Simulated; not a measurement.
Consider the hydrogenolysis of a C–Ga bond: `C[CH](C)[GaH2]` + H₂ → `CCC` + `[GaH3]`.

Calculated with an electronic-structure code (gas phase, PBE0-D4/def2-TZVP geometries, no zero-point term in ΔE). CCSD(T)/CBS is the MP2 limit (def2-TZVPP, def2-QZVPP) plus CCSD(T) − MP2 in def2-TZVPP, frozen cores. This one scheme is used for every species. For Ga outer-core shells are correlated without core-valence functions, which leaves a few kJ/mol of doubt a bond. Scalar relativity is left out up to krypton.

```tsv
species	MP2/CBS(def2) energy (Eh)
`C[CH](C)[GaH2]`	-2043.42288
H₂	-1.16771
`CCC`	-118.91814
`[GaH3]`	-1925.68460
```

Q: Work out ΔE.

A: ΔE = (-118.91814) + (-1925.68460) − (-2043.42288) − (-1.16771) = -0.01215 Eh = -31.9 kJ/mol. CCSD(T)/CBS gives -39.8 kJ/mol.

Q: What do rigid-rotor, harmonic-oscillator terms from PBE0-D4/def2-TZVP frequencies (298.15 K, 1 bar) make of the CCSD(T)/CBS value? (Best estimate.)

A: The calculation gave: ΔZPE = +17.2 kJ/mol, ΔH = -27.6 kJ/mol, ΔS = 8 J/(mol·K), ΔG = -29.9 kJ/mol. Modes under 50 cm⁻¹ make the entropy rough.

Largest T1 diagnostic among the species: 0.013.

The D4 term adds +12.9 kJ/mol with B3LYP and +7.0 kJ/mol with PBE0; it sums over pairs of atoms, weighted by their polarisabilities, and B3LYP, whose exchange is more repulsive, gets the larger term. Leaving LDA and LC-ωPBE aside and taking each functional with its dispersion term where it has one, the values, not all of them listed here, spread over 25.4 kJ/mol, from B97M-V to revPBE-D4. LDA lies +6.0 kJ/mol from PBE without D4. From BLYP to BHLYP (50 % exact exchange), in def2-TZVPP and without D4, ΔE moves by −9.8 kJ/mol.

B3LYP here is the variant with VWN-RPA as its local correlation; programs differ in this.

Wall times of runs on species here (2 to 13 atoms): revPBE-D4/def2-TZVPP single point (4 runs), 0.1 to 2.1 s each; PBE-D4/def2-TZVPP single point (4 runs), 0.1 to 2.6 s each; B97M-V/def2-TZVPP single point (4 runs), 0.15 to 9 s each; PBE0-D4/def2-TZVP relaxation (4 runs), 0.15 s to 1.8 min each; MP2/def2-QZVPP single point (2 runs), 22 to 23 s each; PBE0-D4/def2-TZVP vibrational analysis (4 runs), 0.15 s to 2.5 min each. They ran on 2 to 4 threads of Arm Neoverse V2 (where recorded). Some hosts were shared with other jobs. The program was a development build.
